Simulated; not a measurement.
Species: Cf61+. Configuration: [Kr] 4d1.

All-electron calculation, non-relativistic Kohn-Sham, LDA (Slater exchange, Perdew-Wang correlation), spin-unpolarised, spherical densities, point nucleus; relativity is left out, which matters for an element this heavy. Program: a radial shooting solver on a logarithmic mesh with Libxc functionals.

Energy parts (hartree):
part                       energy
total                 -26763.7577
kinetic                26759.9920
electron-nucleus      -57912.5403
Hartree                 4712.6193
exchange-correlation    -323.8287

Orbitals (lengths in bohr, moments of r in powers of bohr; <r^-3> diverges for s and p1/2; r(max) is where P^2 peaks):
orbital  occ.  eigenvalue (hartree)  <1/r>  <r^-3>      <r^2>   r(max)
1s          2             -4338.320  97.39       -  0.0003180  0.01025
2s          2             -869.5723  23.19       -   0.004844  0.05532
2p          6             -847.6198  23.24   34330   0.003549  0.04276
3s          2             -314.0334  9.369       -    0.02788   0.1476
3p          6             -303.6200  9.332    8212    0.02526   0.1379
3d         10             -284.5720  9.263    1502    0.01887   0.1069
4s          2             -155.8764  4.819       -     0.1018   0.3004
4p          6             -151.0758  4.776    2857    0.09886   0.2943
4d          1             -142.6088  4.687   509.0    0.09043   0.2763
5s          0             -93.02851  2.921       -     0.2757   0.5176
5p          0             -90.60461  2.894    1313     0.2745   0.5158

The highest occupied level is 4d at -3880.6 eV. The electron density at the nucleus is 6.809e+05 e/bohr^3. The density falls to 0.001 e/bohr^3 at r = 0.78 bohr. Summed over all electrons, <r^2> = 1.315 bohr^2, which gives a Langevin (diamagnetic) susceptibility term of -1.04 x 10^-6 cm^3/mol. For comparison, the ionisation energy in NIST's Atomic Spectra Database is 3998 eV (theoretical). In exact Kohn-Sham theory the highest level is minus the ionisation energy, but local and semilocal functionals leave it too shallow, through self-interaction and a potential that decays too fast; potentials with the right tail come closer. Virial ratio -V/T = 2.00014.

Beside tabulated values, note that spin-unpolarised runs miss the spin-polarisation part of the exchange energy of open shells.

The run behind this took 0.08 s (wall time) on one thread (processor not recorded).
